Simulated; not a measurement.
## Energy profile

The step: CH₆BN ([BH2][NH][CH3]) + HBr → BH₂Br ([BH2][Br]) + CH₅N ([CH3][NH2]) (still joined by a long B–N bond); bonds formed: B1–Br7, N2–H6; bonds broken: H6–Br7; bonds weakened to dative contacts: B1–N2 (atoms numbered as in the saddle structure below).

```
11
angstrom
B -0.9677 0.7035 0.6102
N 0.2157 -0.1577 0.4518
C 0.2857 -1.1870 -0.5849
H -1.1065 1.2609 1.6497
H -1.7700 0.7080 -0.2660
H 0.7980 0.9004 -0.0011
Br 0.9295 2.4933 -0.5904
H 0.7033 -0.4053 1.3038
H -0.0780 -0.7580 -1.5181
H 1.3181 -1.5066 -0.7273
H -0.3281 -2.0516 -0.3277
```

Electronic energies by CCSD(T) at an estimated basis limit (MP2 extrapolated from triple and quadruple zeta, plus CCSD(T) − MP2 in triple zeta), on PBE0-D4/def2-TZVP structures; CH₇BBrN, closed shell; no counterpoise correction. Basis: def2-TZVPP and def2-QZVPP; cores frozen in the correlated methods. Filled d shells of the heavier atoms are correlated. The def2 sets are not built for correlating such inner shells, so the correlated values are less sure here. Extrapolation: Hartree–Fock as exp(−7.88 √X), correlation as X^−2.97.

Give the profile in eV, counted from the separated reactants. (Judge from chemistry; the value comes from the calculation.)

The calculation gives:
```tsv
point	eV
separated: CH₆BN (linked as [BH2][NH][CH3]; B1, N2, C3, H4, H5, H8, H9, H10, H11; singlet) + HBr (H6, Br7; singlet)	0.000
start structure	-0.139
saddle	0.484
end structure	-0.913
separated: BH₂Br (linked as [BH2][Br]; B1, H4, H5, Br7; singlet) + CH₅N (linked as [CH3][NH2]; N2, C3, H6, H8, H9, H10, H11; singlet)	0.706
```

The T1 diagnostic stays at or below 0.013.

For scale, one of the runs: CCSD(T)/def2-TZVPP, 239 basis functions, launched by `dft run in.yaml --threads 8 --pin off --events-out ev --progress --plain --max-ram 19148MiB`. Hardware: 8 CPU threads of an Arm Neoverse V1, shared host. Wall time 99 s; peak host memory 4.8 GiB.
